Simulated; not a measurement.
`F[SiH2][AlH][Cl]` + CH₃NH₂ → `CN[SiH2]F` + `[AlH2][Cl]`  (cleavage of the Si–Al bond)

Computed with an electronic-structure code on PBE0-D4/def2-TZVP structures; ΔE is electronic, products minus reactants. CBS: MP2 limit from def2 TZ/QZ plus the TZ coupled-cluster correction, frozen cores. This one scheme is used for every species. DFT in def2-TZVPP. HSE06 is defined as in plane-wave codes. One conformer a species, not always the lowest.

`F[SiH2][AlH][Cl]`:

Cartesian coordinates in Å:
```
F 1.050 1.234 1.447
Si 0.450 -0.180 0.975
Al -0.622 0.018 -1.233
Cl -0.616 1.897 -2.167
H 1.571 -1.162 0.959
H -0.514 -0.631 2.019
H -1.319 -1.176 -2.001
```

CH₃NH₂:

Z-matrix (Å, degrees):
```
C
N 1 1.453
H 1 1.092 2 109.4
H 1 1.100 2 115.4 3 -121.6
H 1 1.092 2 109.4 3 116.8
H 2 1.012 1 110.6 3 62.6
H 2 1.012 1 110.6 3 -179.3
```

`CN[SiH2]F`:

Cartesian coordinates in Å:
```
C 0.662 -1.097 -0.585
N -0.435 -0.166 -0.417
Si -0.450 1.154 0.643
F -0.676 0.775 2.187
H 0.525 -2.024 -0.018
H 0.801 -1.356 -1.639
H 1.588 -0.633 -0.240
H -1.310 -0.492 -0.795
H -1.582 2.030 0.265
H 0.877 1.809 0.597
```

`[AlH2][Cl]`:

```xyz
4

Al    0.051   -0.064    0.138
Cl   -0.615    0.771   -1.667
H    -1.036   -0.408    1.225
H     1.600   -0.299    0.304
```

```csv
level,ΔE (kcal/mol),difference from CCSD(T)/CBS
PBE-D4,-15.8,4.6
HSE06-D4,-17.1,3.3
BHLYP-D4,-21.3,-0.9
CAM-B3LYP-D4,-21.6,-1.2
PBE,-15.4,5.0
r2SCANh,-19.6,0.8
r2SCAN0,-20.0,0.4
BHLYP,-21.3,-0.9
MP2/def2-TZVPP,-22.7,-2.3
SCS-MP2/def2-QZVPP,-22.5,-2.1
CCSD(T)/CBS,-20.4,0
```

Largest T1 diagnostic among the species: 0.011.

Leaving LDA and LC-ωPBE aside and taking each functional with its dispersion term where it has one, the values, not all of them listed here, spread over 6.1 kcal/mol, from ωB97M-V to PBE-D4. LDA lies −3.2 kcal/mol from PBE without D4. From PBE to PBE0 (25 % exact exchange), in def2-TZVPP and without D4, ΔE moves by −1.5 kcal/mol.

CCSD(T)/CBS has its own doubt, a few kJ/mol and more with outer-core shells, so smaller differences from it don't rank the levels.

Wall-clock times of runs on species here (4 to 10 atoms): LC-wPBE/def2-TZVPP single point (2 runs), 0.55 to 1.7 s each; CAM-B3LYP-D4/def2-TZVPP single point (4 runs), 0.65 to 5.5 s each; wB97M-V/def2-TZVPP single point (4 runs), 1.8 to 13 s each; PBE0-D4/def2-TZVP vibrational analysis (4 runs), 2.9 s to 3.2 min each. They ran on 2 to 4 threads of various AMD EPYC, Arm Neoverse and Intel Xeon processors (where recorded). Some hosts were shared with other jobs. The program was a development build.
